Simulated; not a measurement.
The americium ion Am2+, 93 electrons, occupied as [Rn] 5f6 7p1 (not the ground configuration).

Method: scalar-relativistic Kohn-Sham, PBE, spin-polarised, spherical densities, finite nucleus; open shells are filled with parallel spins first (spin-orbit coupling, left out, can overturn this in heavy ions); Fermi nuclear charge, rms radius 5.9048 fm; computed with a radial shooting solver on a logarithmic mesh with Libxc functionals.

Energy parts (eV):
| part | energy |
|---|---|
| total | -826282.26 |
| kinetic | 983844.41 |
| electron-nucleus | -2100907.00 |
| Hartree | 304377.59 |
| exchange-correlation | -13597.25 |

Orbitals (lengths in bohr, moments of r in powers of bohr):
\begin{tabular}{lrrrr}
orbital & occ. & eigenvalue (eV) & <r^4> & <r^2> \\ \hline
1s up & 1 & -125420.4 & 1.650e-07 & 0.0002390 \\
1s down & 1 & -125420.4 & 1.650e-07 & 0.0002390 \\
2s up & 1 & -23761.08 & 0.00002223 & 0.003554 \\
2s down & 1 & -23761.06 & 0.00002222 & 0.003554 \\
2p up & 3 & -19530.36 & 0.00002089 & 0.003231 \\
2p down & 3 & -19530.34 & 0.00002089 & 0.003231 \\
3s up & 1 & -6077.051 & 0.0007821 & 0.02276 \\
3s down & 1 & -6076.377 & 0.0007820 & 0.02276 \\
3p up & 3 & -4911.073 & 0.0009551 & 0.02471 \\
3p down & 3 & -4910.365 & 0.0009550 & 0.02471 \\
3d up & 5 & -3945.442 & 0.0007406 & 0.02063 \\
3d down & 5 & -3944.890 & 0.0007404 & 0.02063 \\
4s up & 1 & -1592.243 & 0.01553 & 0.1043 \\
4s down & 1 & -1591.808 & 0.01553 & 0.1043 \\
4p up & 3 & -1211.595 & 0.02190 & 0.1227 \\
4p down & 3 & -1211.236 & 0.02189 & 0.1227 \\
4d up & 5 & -844.6380 & 0.02725 & 0.1333 \\
4d down & 5 & -844.2397 & 0.02721 & 0.1333 \\
4f up & 7 & -462.1524 & 0.02979 & 0.1300 \\
4f down & 7 & -461.5088 & 0.02969 & 0.1299 \\
5s up & 1 & -374.4606 & 0.2696 & 0.4391 \\
5s down & 1 & -372.2970 & 0.2668 & 0.4370 \\
5p up & 3 & -255.1202 & 0.4479 & 0.5609 \\
5p down & 3 & -252.2734 & 0.4426 & 0.5575 \\
5d up & 5 & -133.6416 & 0.8919 & 0.7701 \\
5d down & 5 & -130.1523 & 0.8843 & 0.7655 \\
5f up & 6 & -23.9993 & 6.996 & 1.857 \\
5f down & 0 & -20.4399 & 8.388 & 1.985 \\
6s up & 1 & -71.9867 & 6.178 & 2.082 \\
6s down & 1 & -68.5291 & 6.448 & 2.122 \\
6p up & 3 & -42.8784 & 14.64 & 3.152 \\
6p down & 3 & -40.2444 & 15.71 & 3.257 \\
7p up & 1 & -12.2061 & 526.9 & 19.36 \\
\end{tabular}

The highest occupied level is 7p up at -12.206 eV. The configuration is held as typed, so some empty levels lie below it. The spin density at the nucleus is -19.40 e/bohr^3 (1s -0.21, 2s -2.19, 3s -17.98, 4s 17.52, 5s -71.70, 6s 55.15). The electron density at the nucleus is 8.752e+06 e/bohr^3 (large components only). The density falls to 0.001 e/bohr^3 at r = 4.69 bohr.

Time and hardware: the run behind this took 0.33 s of wall time on one thread (processor not recorded).
